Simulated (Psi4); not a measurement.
Input for Psi4:
```
memory 2 GB

molecule mol {
0 1
  F    -0.843028   -1.170729   -0.507699
  As    0.013194   -0.005516    0.423912
  F     1.416347   -0.120513   -0.564356
  F    -0.621699    1.311469   -0.482288
}

set basis 6-31g*
set reference rks
set scf_type pk
set puream true
set d_convergence 1e-8
set dft_radial_points 99
set dft_spherical_points 590

energy('bhhlyp')
print_variables()
```

Question: What does this run give for the nuclear repulsion energy, dipole moment, number of basis functions, total energy?

Answer: 
The nuclear repulsion energy is 325.7080 Eh. The dipole moment is 2.94 D and the number of basis functions is 74. The total energy is -2535.0410 Eh.
